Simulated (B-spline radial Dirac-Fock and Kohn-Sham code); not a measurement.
## Core and valence levels of Fm⁵⁴⁺

System: Fm⁵⁴⁺, [Kr] 4d10; nuclear rms radius 5.8852 fm (A = 257).

The computed values come from a radial B-spline solver: relaxed Dirac-Fock hole states (ΔSCF) with Breit and QED corrections and a finite nucleus. The model has no electron correlation. Energies are counted from the vacuum level.

All terms are in eV, carry their sign (relaxation lowers the binding energy) and add up to the binding energy; ⟨r⟩ is the mean radius of the orbital in the initial state.

| subshell | −ε (Koopmans) | relaxation | Breit | QED | binding energy | ⟨r⟩ (bohr) |
| --- | --- | --- | --- | --- | --- | --- |
| K (1s) | 145802.5 | -79.39 | -646.63 | -346.26 | 144730.2 | 0.012 |
| L1 (2s) | 30573.9 | -34.52 | -85.85 | -60.67 | 30392.9 | 0.049 |
| L2 (2p1/2) | 29638.9 | -40.92 | -141.27 | -7.52 | 29449.2 | 0.040 |
| L3 (2p3/2) | 23787.6 | -33.12 | -70.98 | -8.55 | 23674.9 | 0.051 |
| M1 (3s) | 10015.0 | -10.65 | -18.84 | -14.45 | 9971.1 | 0.128 |
| M2 (3p1/2) | 9592.8 | -12.02 | -30.59 | -2.27 | 9547.9 | 0.120 |
| M3 (3p3/2) | 8177.6 | -9.39 | -14.92 | -2.49 | 8150.8 | 0.139 |
| M4 (3d3/2) | 7536.1 | -12.04 | -13.29 | 0.88 | 7511.7 | 0.120 |
| M5 (3d5/2) | 7265.7 | -11.11 | -9.10 | 0.23 | 7245.7 | 0.125 |
| N1 (4s) | 4442.2 | -1.93 | -5.91 | -4.55 | 4429.8 | 0.264 |
| N2 (4p1/2) | 4246.6 | -2.11 | -9.36 | -0.68 | 4234.4 | 0.259 |
| N3 (4p3/2) | 3795.4 | -1.61 | -4.41 | -0.80 | 3788.6 | 0.289 |
| N4 (4d3/2) | 3493.1 | -1.86 | -3.82 | 0.25 | 3487.6 | 0.277 |
| N5 (4d5/2) | 3407.1 | -1.66 | -2.53 | 0.05 | 3403.0 | 0.286 |

For the deepest level, K (1s), the Breit terms make up -0.447 % of the binding energy, QED -0.239 % and orbital relaxation -0.055 %.

Spin-orbit splittings: 2p 5774.3 eV, 3p 1397.1 eV, 3d 266.0 eV, 4p 445.8 eV, 4d 84.64 eV.

Going to the tabulated ground configuration of the next ion removes an electron from N5 (4d5/2), computed at 3403.0 eV. NIST lists 3403 ± 5 eV as the ionisation energy of this species (theoretical), +0.02 eV from the computed value, within the stated uncertainty.
